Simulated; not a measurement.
Reaction (atomization): `[SiH3][O][Zn][Cl]` → Cl• + 3 H• + O• + Si• + Zn (atom)

Calculated with an electronic-structure code (gas phase, PBE0-D4/def2-TZVP geometries, no zero-point term in ΔE). CCSD(T)/CBS adds triple-zeta CCSD(T) − MP2 to the extrapolated MP2 energy (def2 sets, frozen cores). This one scheme is used for every species, atoms too. Functionals use def2-TZVPP. No spin–orbit coupling; open shells (•) take unrestricted orbitals. Spin–orbit coupling would lower the free atoms: a little for Cl, O, Si. Scalar relativity is left out up to krypton. One conformer a species, not always the lowest.

| species | r2SCAN energy (Eh) |
| --- | --- |
| `[SiH3][O][Zn][Cl]` | -2606.17906 |
| Cl• | -460.11693 |
| H• | -0.49993 |
| O• | -75.05861 |
| Si• | -289.34127 |
| Zn (atom) | -1779.37409 |

Work out ΔE.

ΔE = 3 × (-0.49993) + (-460.11693) + (-75.05861) + (-289.34127) + (-1779.37409) − (-2606.17906) = 0.78837 Eh = +494.7 kcal/mol. CCSD(T)/CBS gives +496.8 kcal/mol.

Largest T1 diagnostic among the species: 0.017.

In def2-TZVPP, CCSD(T) changes the Hartree–Fock value by +114.6 kcal/mol (the triples alone add +6.6 kcal/mol) and MP2 by +128.0 kcal/mol; breaking electron pairs costs correlation energy, which Hartree–Fock lacks. The D4 term adds +5.3 kcal/mol with B3LYP and +2.8 kcal/mol with PBE0; it sums over pairs of atoms, weighted by their polarisabilities, and B3LYP, whose exchange is more repulsive, gets the larger term.

B3LYP here is the variant with VWN-RPA as its local correlation; programs differ in this.

For atomizations the MP2-based limit and the directly extrapolated one differ by several kJ/mol either way, and by 10 to 25 for some Ge, Se and Sn compounds, so smaller differences from it don't rank the levels.

Wall times of runs on species here (7 atoms): PBE0-D4/def2-TZVPP single point, 3.1 s; PBE0-D4/def2-TZVP relaxation, 40 s; PBE0-D4/def2-TZVP vibrational analysis, 87 s. They ran on 4 threads of Arm Neoverse V1. The hosts were shared, and the program was a development build.
